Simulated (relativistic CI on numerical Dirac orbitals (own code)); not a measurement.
## Electric-dipole lines of No LXXXIX

Calculated at this level of theory: Dirac-Coulomb-Breit CI, separate exchange-only KLI orbitals for each configuration, a model potential for QED, unscaled Slater integrals (own radial code, finite nucleus).

CI space (outside the closed core [Ne]): 3s²3p², 3s²3p3d, 3s3p³, 3s²3d², 3p⁴, 3s3p²3d, 3p²3d², 3s3p3d², 3p³3d, 3s²3d4s, 3s²3d4p, 3s²3p4s, 3s3p3d4s, 3s²3p4p, 3p³4s, 3s3p3d4p. Levels of other configurations are missing.

```tsv
λ vac (Å)	Lower	Upper	A (s⁻¹)	log gf	S velocity/length
5.5812	3s²3p3d ³F°2 [6]	3s²3d² ³F2 [46]	4.09e+13	-0.02	0.99
5.6707	3s²3p3d ³P°2 [10]	3s²3d² ³P1 [77]	9.36e+13	0.13	0.96
5.6748	3s3p²3d ³D1 [8]	3s3p3d² ³P°1 [67]	7.48e+13	0.03	0.97
5.6762	3s²3p² ³P1 [2]	3s3p³ ¹D°2 [25]	2.99e+13	-0.14	1.02
5.6762	3s²3p² ³P0 [1]	3s²3p3d ³D°1 [7]	1.11e+14	0.21	1.02
5.6803	3s3p²3d ³D2 [13]	3s3p3d² ³D°1 [100]	1.00e+14	0.16	0.94
5.6856	3s²3p² ³P1 [2]	3s²3p3d ³P°1 [24]	9.72e+13	0.15	1.01
5.6877	3s²3p3d ³P°2 [10]	3s²3d² ³P2 [76]	7.40e+13	0.25	1.00
5.6908	3s3p²3d ³D2 [9]	3s3p3d² ³D°2 [68]	9.50e+13	0.36	0.97
5.7030	3s3p³ ¹P°1 [5]	3s3p²3d ³D1 [42]	1.07e+14	0.20	1.01
5.7074	3s²3p3d ³F°3 [11]	3s²3d² ¹G4 [75]	8.11e+13	0.55	1.04
5.7088	3s²3p² ¹D2 [3]	3s3p³ ¹D°2 [25]	9.38e+13	0.36	1.01
5.7166	3s3p²3d ³D3 [12]	3s3p3d² ³F°4 [96]	8.36e+13	0.57	1.02
5.7184	3s3p²3d ³G4 [30]	3s3p3d² ³F°4 [148]	6.25e+13	0.44	0.99
5.7213	3s3p³ ³P°2 [4]	3s3p²3d ³D2 [38]	6.11e+13	0.18	1.02
5.7285	3s3p²3d ³D2 [13]	3s3p3d² ³G°3 [98]	6.41e+13	0.34	1.02
5.7326	3s3p²3d ³D2 [13]	3s3p3d² ³D°2 [97]	6.98e+13	0.24	0.97
5.7340	3s²3p3d ³F°3 [11]	3s²3d² ³F3 [74]	6.50e+13	0.35	1.00
5.7439	3s3p²3d ³D3 [12]	3s3p3d² ⁵D°3 [95]	6.13e+13	0.33	0.99
5.7715	3s²3p² ¹D2 [3]	3s²3p3d ³F°3 [22]	4.73e+13	0.22	1.03
5.7773	3s3p³ ³P°2 [4]	3s3p²3d ³D3 [34]	3.83e+13	0.13	1.04
5.7984	3s²3p3d ³D°1 [7]	3s²3d² ³F2 [46]	1.26e+14	0.50	1.03
5.8176	3s²3p3d ³F°4 [39]	3s3p²3d ³F4 [156]	6.74e+13	0.49	1.00
5.8249	3s²3p3d ³F°3 [11]	3s3p²3d ³D2 [73]	4.68e+13	0.08	0.97
5.8405	3s²3p² ¹D2 [3]	3s3p³ ³P°1 [21]	5.78e+13	-0.05	1.00
5.8435	3s3p²3d ³D2 [9]	3p³3d ³F°3 [56]	5.74e+13	0.31	1.04
5.8436	3s3p³ ¹D°2 [25]	3s3p²3d ³F2 [133]	1.03e+14	0.42	1.00
5.8445	3s²3p3d ³F°2 [6]	3s3p²3d ³G3 [36]	4.68e+13	0.22	1.04
5.8551	3s²3p3d ³F°3 [22]	3s3p²3d ³F3 [129]	7.47e+13	0.43	1.01
5.9363	3s²3d² ³F2 [46]	3s3p3d² ³G°3 [162]	1.30e+14	0.68	1.04
```

Terms are leading LS components. Brackets give the number of a level in order of energy, since labels repeat. The list gives strong lines, with weight on those to low levels, among the lowest 200 of 552 levels, so that lines to higher ones, which can be the strongest, are missing. Levels whose partners in the same complex of configurations lie outside the list can be far off, and so can their lines. Rates are taken at the computed energies, electric ones in the length gauge. A velocity-to-length ratio far from 1 marks an uncertain rate.

At this charge energies of transitions that change n are usually good to better than 1 %, and those within a shell (Δn = 0) to a few per cent.

LS names give the leading component of a level, which can be under half, so a name can repeat, a term be missing and a line seem to break the LS rules.

Time and hardware: the run behind this took 0.51 s (wall time) on one thread (processor not recorded).
